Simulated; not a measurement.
The gradient vanishes at this geometry of [H5P2]+.

```xyz
7

P     -1.1624     0.0001     0.0000
P      1.0069     0.0003     0.0000
H     -2.0138     1.1477     0.0000
H     -2.0122    -1.1487     0.0000
H      2.4520     0.0001     0.0000
H      0.8646    -1.4288     0.0000
H      0.8649     1.4293     0.0000
```
Charge +1, spin multiplicity 1.

A frequency calculation with PBE/def2-TZVP, restricted follows. What does it show?

Saddle of order 2, 1089i, 69i cm⁻¹. Modes (cm⁻¹): 1089i, 69i, 314, 489, 588, 745, 825, 972, 1201, 1434, 2196, 2223, 2247, 2315, 2378. The lowest imaginary mode moves mainly H5, H6, H7, H3, H4. Stepping along it and relaxing lowers the energy by 3.57 eV: the bonds are kept (that point against this one: sorted bond angles differing by up to 63°), and the point group is then Cs (minimum).
